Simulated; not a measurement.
Fr18+, configuration [Xe] 4f14 5d1.

Method: Dirac Kohn-Sham, exchange-only PBE, spin-unpolarised, spherical densities, finite nucleus; open shells fill j = l - 1/2 first; Fermi nuclear charge, rms radius 5.6951 fm; computed with a radial shooting solver on a logarithmic mesh with Libxc functionals.

Energy parts (hartree):
| part | energy |
|---|---|
| total | -24203.9262 |
| kinetic | 28840.0872 |
| electron-nucleus | -60817.7201 |
| Hartree | 8187.6818 |
| exchange | -413.9751 |

Orbitals (lengths in bohr, moments of r in powers of bohr; r(max) is where P^2 peaks; r(90%) holds 90 % of the orbital's charge):
| orbital | occ. | eigenvalue (hartree) | <r> | <r^4> | r(max) | r(90%) | small-component weight |
|---|---|---|---|---|---|---|---|
| 1s1/2 | 2 | -3729.611 | 0.01481 | 2.628e-07 | 0.008954 | 0.0273 | 1.12e-01 |
| 2s1/2 | 2 | -693.2130 | 0.06148 | 0.00003663 | 0.05277 | 0.0969 | 2.61e-02 |
| 2p1/2 | 2 | -668.2006 | 0.05010 | 0.00002125 | 0.03815 | 0.0843 | 2.62e-02 |
| 2p3/2 | 4 | -561.2834 | 0.05966 | 0.00003691 | 0.04646 | 0.0969 | 2.26e-02 |
| 3s1/2 | 2 | -181.3380 | 0.1598 | 0.001308 | 0.1486 | 0.236 | 8.88e-03 |
| 3p1/2 | 2 | -169.8982 | 0.1505 | 0.001119 | 0.1379 | 0.227 | 8.84e-03 |
| 3p3/2 | 4 | -145.6100 | 0.1678 | 0.001676 | 0.1545 | 0.251 | 7.79e-03 |
| 3d3/2 | 4 | -126.9797 | 0.1452 | 0.001077 | 0.1194 | 0.226 | 7.68e-03 |
| 3d5/2 | 6 | -121.9119 | 0.1503 | 0.001212 | 0.1238 | 0.232 | 7.41e-03 |
| 4s1/2 | 2 | -54.08432 | 0.3492 | 0.02722 | 0.3317 | 0.500 | 3.16e-03 |
| 4p1/2 | 2 | -48.99721 | 0.3484 | 0.02807 | 0.3282 | 0.505 | 3.06e-03 |
| 4p3/2 | 4 | -42.81072 | 0.3833 | 0.04065 | 0.3609 | 0.554 | 2.66e-03 |
| 4d3/2 | 4 | -34.55686 | 0.3824 | 0.04391 | 0.3497 | 0.567 | 2.46e-03 |
| 4d5/2 | 6 | -33.39818 | 0.3931 | 0.04873 | 0.3594 | 0.582 | 2.36e-03 |
| 4f5/2 | 6 | -22.59273 | 0.3875 | 0.05567 | 0.3100 | 0.603 | 2.03e-03 |
| 4f7/2 | 8 | -22.30367 | 0.3927 | 0.05848 | 0.3142 | 0.611 | 1.99e-03 |
| 5s1/2 | 2 | -20.83697 | 0.7172 | 0.4518 | 0.6900 | 1.01 | 1.05e-03 |
| 5p1/2 | 2 | -18.85556 | 0.7427 | 0.5282 | 0.7103 | 1.05 | 9.76e-04 |
| 5p3/2 | 4 | -17.28645 | 0.8038 | 0.7183 | 0.7725 | 1.13 | 8.68e-04 |
| 5d3/2 | 1 | -14.21809 | 0.8692 | 1.014 | 0.8259 | 1.24 | 7.42e-04 |
| 5d5/2 | 0 | -13.94642 | 0.8868 | 1.096 | 0.8442 | 1.26 | 7.21e-04 |

The highest occupied level is 5d3/2 at -386.89 eV. The density falls to 0.001 e/bohr^3 at r = 1.83 bohr. For comparison, the ionisation energy in NIST's Atomic Spectra Database is 400 eV (theoretical). In exact Kohn-Sham theory the highest level is minus the ionisation energy, but local and semilocal functionals leave it too shallow, through self-interaction and a potential that decays too fast; potentials with the right tail come closer.

Beside tabulated values, note that spin-unpolarised runs miss the spin-polarisation part of the exchange energy of open shells.

The calculation behind this took 0.15 s of wall time on one thread (processor not recorded).
